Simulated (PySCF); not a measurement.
C3H4BF (SMILES C#CB(C)F), singlet, geometry from GFN2-xTB; CAMB3LYP/6-31G, TDA (PySCF).

A correct input:

PySCF was given this input:
```python
from pyscf import gto, scf, dft, tdscf

mol = gto.M(
    atom='''
B     0.36594927    0.21140101    0.04257672
C    -1.01728626   -0.34815234   -0.23730299
C    -2.11134695   -0.80374769   -0.45012216
H    -3.06739940   -1.20172022   -0.63574942
F     0.68090636    1.39275863   -0.47016090
C     1.44589183   -0.55009878    0.90655898
H     1.83479790    0.09653802    1.69145400
H     2.29946449   -0.81456175    0.28306376
H     1.07168185   -1.46009592    1.36499324
''',
    basis='6-31g',
    verbose=3,
)

mf = dft.RKS(mol)
mf.xc = 'camb3lyp'
mf.kernel()
td = mf.TDA()
td.nstates = 5
td.kernel()
td.analyze()
```

It converges to -241.25616 Eh.

Edit:
```diff
 td.nstates = 5
+td.analyze()
 td.kernel()
-td.analyze()
```

Question: What does the program do after this edit?

Answer: td.analyze() was called ahead of td.kernel(). The run stops with an error: `TypeError: unsupported operand type(s) for *: 'NoneType' and 'float'`.

Edit:
```diff
 td = mf.TDA()
-td.nstates = 5
+td.nstate = 5
 td.kernel()
```

Question: What happens when this is run?

Answer: td.nstate is no attribute, so the default of three states ran. The run ends without an error and gives excitation energies of 5.18, 6.26, 6.70 eV, where the correct input gives 5.18, 6.26, 6.70, 7.30, 8.93 eV.

Edit:
```diff
 td.nstates = 5
+td.max_cycle = 1
 td.kernel()
```

Question: What happens when this is run?

Answer: td.max_cycle is too small. The run doesn't converge: `TD-SCF states [0, 1, 2, 3, 4] not converged.`.
